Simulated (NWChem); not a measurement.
# AlH$_{5}$O; SMILES of its parts O.[AlH3]

```xyz
7

Al     0.0000     0.7927     0.0092
H      0.0032     1.2240     1.5440
H      1.3707     0.9124    -0.8179
H     -1.3740     0.9122    -0.8123
O      0.0000    -1.2649     0.0887
H      0.7811    -1.6173    -0.3711
H     -0.7812    -1.6170    -0.3709
```
Atoms are numbered in this order, from 1.

Program: NWChem. Pople sets run with spherical d functions. Geometry: optimised at B3LYP/6-31G* (spherical d). Vertical excitations in the gas phase; the lowest state need not have the same character in each row.

For level CAM-B3LYP/6-31+G*, TDA:

- lowest excitation, singlet (eV): 5.77
- lowest state with f > 0.02, singlet (eV): 7.49
- lowest triplet (eV): 5.54
- orbital gap (eV): 8.62

### Question
How do the values read with level B3LYP/6-31+G*, TDA instead?

### Answer
The lowest excitation, singlet (eV) is 5.18 and the lowest state with f > 0.02, singlet (eV) is 7.11. The lowest triplet (eV) is 5.02. The orbital gap (eV) comes out as 6.05.
